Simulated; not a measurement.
## 1,2-elimination

Start structure (CH$_{5}$BrSi, singlet), relaxed at PBE0-D4/def2-TZVP:

```xyz
8
angstrom
Si -0.7764 -0.3270 0.0843
Br -1.3288 -0.8637 -2.0076
C 0.9248 0.4194 0.1097
H 1.6601 -0.2812 -0.2905
H -1.8016 0.6270 0.5723
H -0.8399 -1.5749 0.8831
H 0.9555 1.3322 -0.4882
H 1.2062 0.6681 1.1369
```

The step: CH₅BrSi ([CH3][SiH2][Br]) → CH₄Si ([CH2][SiH2]) + HBr; bonds formed: Br2–H4; bonds broken: Si1–Br2, C3–H4. Program: an electronic-structure code. Basis: def2-TZVPP and def2-QZVPP. Cores are frozen in the correlated methods. Filled d shells of the heavier atoms are correlated. The def2 sets are not built for correlating such inner shells, so the correlated values are less sure here. Extrapolation: Hartree–Fock as exp(−7.88 √X), correlation as X^−2.97. Energies below are by CCSD(T) at an estimated basis limit (MP2 extrapolated from triple and quadruple zeta, plus CCSD(T) − MP2 in triple zeta).

What are the electronic barrier and the energy of the step, from the start structure to the end structure? (Judge from chemistry; the value comes from the calculation.)

Computed: Barrier 3.521 eV; step energy 3.208 eV (uphill); reverse barrier, their difference, 0.313 eV. Barrier and step energy count from the start structure, the reverse barrier from the end structure.

The saddle point: One imaginary mode of 518i cm⁻¹.
| pair | start (Å) | saddle (Å) | end (Å) |
| --- | --- | --- | --- |
| Br2–H4 | 3.50 | 1.60 | 1.46 |
| Si1–Br2 | 2.23 | 3.12 | 4.15 |
| C3–H4 | 1.09 | 1.71 | 2.11 |

Zero-point energy (harmonic, PBE0-D4): ZPE is 1.491 eV at the start and 1.263 eV at the saddle, so the barrier goes from 3.521 to 3.293 eV.

First-order rate constant out of the start structure at 898 K by transition-state theory, with harmonic vibrational free energies alone and no tunnelling: ΔA‡ = 3.264 eV, so k = (kB T/h) exp(−ΔA‡/kB T) ≈ 10^-5 s⁻¹ (an order of magnitude at best: rotation, the number of equivalent paths and anharmonicity are left out).

T1 diagnostic: at most 0.012. The restricted Hartree–Fock reference is unstable towards an unrestricted one at one or more of these structures.

Labels in which every atom is bracketed show which atoms are joined, not bond orders.

For scale, one of the runs: CCSD(T)/def2-TZVPP, 191 basis functions (an equivalent command: `dft run in.yaml --threads 4`). Hardware: 4 CPU threads, shared host. Wall time 32 s; peak host memory 2 GiB.
